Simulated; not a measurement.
A set of 12 reactions (group exchange), with CCSD(T)/CBS values in kJ/mol:

```
                                                                  reaction     ΔE
             `C[Si](F)(S)Cl` + `COC(=O)OC` → `CO[Si](F)(S)Cl` + `COC(C)=O`  -77.7
                           `CC#CC(F)F` + `C[SiH3]` → `CC#C[SiH2]C` + `FCF`  -73.3
                   `CCCBO` + `C/C=[N]\[GeH3]` → `OB/C=[N]/[GeH3]` + `CCCC`   11.0
                             `OCOB[SeH]` + `B1CO1` → `[SeH]C1BO1` + `BOCO`  100.8
             `B[SiH2][CH2][GeH3]` + `COCN` → `B[SiH2]COC` + `N[CH2][GeH3]`   69.2
   `C=C[O][AlH][SnH3]` + `CC(C)[SiH3]` → `[SiH3][AlH][SnH3]` + `C=COC(C)C`  173.8
`[NH2][Al]([OH])[Br]` + `C/C=C/C=O` → `[NH2][Al]([OH])[CH]=O` + `C/C=C/Br`  244.6
  `FB[CH2][GeH3]` + `[CH2]1[CH2][GaH]1` → `[GeH3][CH]1[CH2][GaH]1` + `CBF`  -49.0
                     `CCCBO` + `CC(=O)OC(C)C` → `CCC(C)(C)OC(C)=O` + `CBO`  -13.0
    `[SiH3][O][Cd][Br]` + `B[SiH2]Cl` → `[SiH3]B[SiH2]Cl` + `[OH][Cd][Br]`  114.1
                                 `CC(=N)[SeH]` + `CC` → `CC[SeH]` + `CC=N`   23.7
       `CN[SiH]([SiH3])Cl` + `O[SiH3]` → `O[SiH2][SiH]([SiH3])Cl` + CH₃NH₂   65.1
```

Program: an electronic-structure code. Geometries: PBE0-D4/def2-TZVP. ΔE: electronic, gas phase. CCSD(T)/CBS is the MP2 limit (def2-TZVPP, def2-QZVPP) plus CCSD(T) − MP2 in def2-TZVPP, frozen cores. This one scheme is used for every species. Double bonds are as drawn, so ΔE can hold a change between cis and trans. DFT in def2-TZVPP. def2 core potentials past Kr. For Br, Cd, Ga, Ge, Se, Sn outer-core shells are correlated without core-valence functions, which leaves a few kJ/mol of doubt a bond. Scalar relativity is left out up to krypton. Each species was taken in one conformer, which may not be the lowest.

Question: Give the mean, mean absolute and largest difference (level minus CCSD(T)/CBS, kJ/mol) for: PBE-D4, ωB97M-V, B2PLYP, PBE, r2SCAN, PBE0, HF/def2-TZVPP, MP2/def2-TZVPP, SCS-MP2/def2-TZVPP, CCSD/def2-TZVPP, HF/def2-QZVPP, SCS-MP2/def2-QZVPP, HF/CBS(def2), MP2/CBS(def2). (Estimate.)

Answer: The calculation gave: 
| level | mean | mean absolute | largest |
| --- | --- | --- | --- |
| PBE-D4 | -4.3 | 11.8 | -29.1 |
| ωB97M-V | 1.9 | 3.0 | 7.2 |
| B2PLYP | 1.7 | 3.3 | 6.6 |
| PBE | -3.5 | 12.2 | -28.0 |
| r2SCAN | 2.5 | 6.2 | 11.6 |
| PBE0 | 0.5 | 8.3 | -16.8 |
| HF/def2-TZVPP | 7.6 | 11.0 | 35.8 |
| MP2/def2-TZVPP | 5.1 | 6.4 | 22.1 |
| SCS-MP2/def2-TZVPP | 3.8 | 5.8 | 18.8 |
| CCSD/def2-TZVPP | 2.1 | 3.6 | 16.0 |
| HF/def2-QZVPP | 7.7 | 11.7 | 36.8 |
| SCS-MP2/def2-QZVPP | 3.5 | 5.6 | 15.4 |
| HF/CBS(def2) | 7.7 | 11.8 | 37.0 |
| MP2/CBS(def2) | 4.2 | 5.8 | 14.6 |

The largest T1 diagnostic in the set is 0.016, for `B1CO1` (customary mark 0.02).

CCSD(T)/CBS is a level of theory with its own doubt, and the functionals carry their triple-zeta basis error, so these figures describe this set and don't rank the functionals.

Wall times of runs on species here (4 to 23 atoms): PBE-D4/def2-TZVPP single point (47 runs), 0.5 to 25 s each on 2 to 5 threads, plus one NVIDIA H100 GPU for 5 of the runs; wB97M-V/def2-TZVPP single point (47 runs), 1.6 to 29 s each on 2 to 5 threads, plus one NVIDIA H100 GPU for 5 of the runs; MP2/def2-QZVPP single point (41 runs), 3.2 to 55 s each on 2 to 5 threads, plus one NVIDIA H100 GPU for 6 of the runs; PBE0-D4/def2-TZVP vibrational analysis (33 runs), 7 s to 6.6 min each on 2 to 4 threads, plus one NVIDIA H100 GPU for one of the runs. They ran on various AMD EPYC, Arm Neoverse and Intel Xeon processors (where recorded). Some hosts and some GPUs were shared, so the times are rough. The program was a development build.
